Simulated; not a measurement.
A set of 12 reactions (ligand exchange), with CCSD(T)/CBS values in kJ/mol:

```csv
reaction,ΔE
`PBS` + `NCS` → `NCSP` + `BS`,-6.4
`P[SiH2][SeH]` + H₂Se → `[SeH][SiH2][SeH]` + PH₃,-44.0
`CBNBN` + `[SiH3][SeH]` → `NB[Se][SiH3]` + `CBN`,13.9
`[OH][AlH][SiH2][SeH]` + H₂Te → `[SeH][SiH2][TeH]` + `[OH][AlH2]`,-54.1
`[Br][SnH3]` + `[AlH2][SH]` → `[AlH2][S][SnH3]` + HBr,35.9
`[OH][In]([OH])[O][SiH3]` + `[OH][Mg][N]([SiH3])[SiH3]` → `[SiH3][O][Mg][N]([SiH3])[SiH3]` + `[OH][In]([OH])[OH]`,-23.6
`[SiH3]BCl` + `BO` → `BOB[SiH3]` + HCl,-7.3
`C#C[SiH](Cl)Cl` + `O[SiH2]S` → `O[SiH2]S[SiH](Cl)Cl` + `C#C`,-35.0
`[Li][c]1ccccc1` + CH₃SH → `[Li][S]C` + `c1ccccc1`,-158.4
`O[Si](O)(F)C[SiH2]Cl` + H₂S → `S[SiH2]Cl` + `C[Si](O)(O)F`,-43.8
`[AlH2][SiH]([SiH3])[SiH3]` + `C[O][Mg][OH]` → `C[O][Mg][O][SiH3]` + `[AlH2][SiH2][SiH3]`,-106.9
`[F][Ga]([F])[SeH]` + CH₃OH → `C[O][Ga]([F])[F]` + H₂Se,59.5
```

Isolated molecules relaxed with PBE0-D4/def2-TZVP; ΔE leaves out vibrations. CBS: MP2 limit from def2 TZ/QZ plus the TZ coupled-cluster correction, frozen cores. This one scheme is used for every species. Functionals use def2-TZVPP. def2 core potentials past Kr. For Br, Ga, In, Li, Mg, Se, Sn, Te outer-core shells are correlated without core-valence functions, which leaves a few kJ/mol of doubt a bond. Scalar relativity is left out up to krypton. One conformer a species, not always the lowest.

Task: Give the mean, mean absolute and largest difference (level minus CCSD(T)/CBS, kJ/mol) for: PBE-D4, PBE0-D4, ωB97X-V, ωB97M-V, B2PLYP, PBE, r2SCAN, PBE0, SCS-MP2/def2-TZVPP, CCSD(T)/def2-TZVPP, MP2/def2-QZVPP, HF/CBS(def2), MP2/CBS(def2), CCSD/CBS(def2). (An estimate is asked.)

Result: Computed: 
| level | mean | mean absolute | largest |
| --- | --- | --- | --- |
| PBE-D4 | 4.3 | 6.9 | 28.4 |
| PBE0-D4 | 3.4 | 4.9 | 20.4 |
| ωB97X-V | 1.9 | 2.5 | 6.1 |
| ωB97M-V | 1.3 | 2.0 | 4.1 |
| B2PLYP | 0.5 | 3.3 | 10.1 |
| PBE | 4.6 | 7.2 | 23.5 |
| r2SCAN | 1.8 | 3.6 | 7.4 |
| PBE0 | 3.7 | 5.4 | 15.7 |
| SCS-MP2/def2-TZVPP | -1.1 | 4.0 | -10.2 |
| CCSD(T)/def2-TZVPP | 1.8 | 3.4 | 8.1 |
| MP2/def2-QZVPP | -2.4 | 3.1 | -12.3 |
| HF/CBS(def2) | -1.9 | 12.0 | -35.5 |
| MP2/CBS(def2) | -3.0 | 3.8 | -15.1 |
| CCSD/CBS(def2) | -0.1 | 2.0 | -4.9 |

The largest T1 diagnostic in the set is 0.017, for `[OH][In]([OH])[OH]` (customary mark 0.02).

CCSD(T)/CBS is a level of theory with its own doubt, and the functionals carry their triple-zeta basis error, so these figures describe this set and don't rank the functionals.

Wall times of runs on species here (2 to 15 atoms): PBE-D4/def2-TZVPP single point (47 runs), 0.2 to 9 s each on 2 to 4 threads, plus one NVIDIA H100 GPU for 3 of the runs; wB97X-V/def2-TZVPP single point (47 runs), 0.45 to 18 s each on 2 to 4 threads, plus one NVIDIA H100 GPU for 3 of the runs; CCSD(T)/def2-TZVPP single point (47 runs), 0.25 s to 4.8 min each on 2 to 4 threads, plus one NVIDIA H100 GPU for 8 of the runs; PBE0-D4/def2-TZVP vibrational analysis (42 runs), 1.5 s to 5.2 min each on 2 to 4 threads, plus one NVIDIA H100 GPU for 2 of the runs. They ran on various AMD EPYC, Arm Neoverse and Intel Xeon processors (where recorded). Some hosts and some GPUs were shared with other jobs. The program was a development build.
